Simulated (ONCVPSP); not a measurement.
How hard is this Lu (Z = 71) ONCV potential?

* Element: lutetium
* Generator: ONCVPSP 4.0.1
* Type: optimised norm-conserving Vanderbilt (ONCV)
* Functional: PBE
* Relativity: fully relativistic
* Frozen core: [Kr] 4d10
* Valence charge: 25
* Reference configuration: 4f14 5s2 5p6 (charge +3)
* Partial waves: 5s: rc 1.55 bohr, ncon 4, nbas 8, qcut 7.9 1/bohr, 2 projectors, debl 0.8 Ha; 5p: rc 1.85 bohr, ncon 4, nbas 7, qcut 6.2 1/bohr, 1 projector; d scattering state at 0.12 Ha: rc 1.50 bohr, ncon 4, nbas 7, qcut 6.8 1/bohr, 2 projectors, debl 2.4 Ha; 4f: rc 1.20 bohr, ncon 5, nbas 10, qcut 14.5 1/bohr, 1 projector
* Local potential: polynomial inside 1.10 bohr (lpopt 5, dvloc0 1 Ha)
* Core correction: Teter function fitted to the true core (icmod 2), fcfact 0.25

Open shells are filled in proportion to 2j + 1.

In the s channel the program set the typed energies aside and used -3.217, 0.250 Ha. In the d channel the program set the typed energies aside and used 0.050, 2.450 Ha (j = l + 1/2; the other j can differ).

Problem. For each optimised wave give the share of its norm inside rc, the residual kinetic energy above qcut (Ha) and the cutoffs (Ha) for errors of 10, 1, 0.1 and 0.01 mHa per electron.

Solution.

| wave | norm inside rc | residual KE | 10 mHa | 1 mHa | 0.1 mHa | 0.01 mHa |
| --- | --- | --- | --- | --- | --- | --- |
| 5s | 0.847 | 4.2e-06 | 18.2 | 23.0 | 26.6 | 30.2 |
| s projector 2 | 0.024 | 2.2e-06 | 13.9 | 20.2 | 24.9 | 28.9 |
| 5p j=3/2 | 0.836 | 3.6e-05 | 6.6 | 12.8 | 17.3 | 37.3 |
| 5p j=1/2 | 0.888 | 1.6e-05 | 7.9 | 10.0 | 12.5 | 25.7 |
| d projector 1 j=5/2 | 0.085 | 2.7e-05 | 7.9 | 10.8 | 14.8 | 37.2 |
| d projector 2 j=5/2 | 0.051 | 9.9e-05 | 9.9 | 12.1 | 23.4 | 98.8 |
| d projector 1 j=3/2 | 0.333 | 2.5e-05 | 9.2 | 12.0 | 14.9 | 34.7 |
| d projector 2 j=3/2 | 0.052 | 1.6e-04 | 10.3 | 13.0 | 54.6 | 101.5 |
| 4f j=7/2 | 0.888 | 1.2e-04 | 86.1 | 95.8 | 109.3 | 282.4 |
| 4f j=5/2 | 0.896 | 1.2e-04 | 86.3 | 96.0 | 110.6 | 283.4 |

The occupied waves need 96 Ha and 111 Ha for 1 and 0.1 mHa. Note: no bound ghost flagged; GHOST(+) flagged for s at 56.3 eV. 1 of 4 tests not solved or not reliable.

Cost: the ONCVPSP run behind this took 6 s on one thread (processor not recorded).
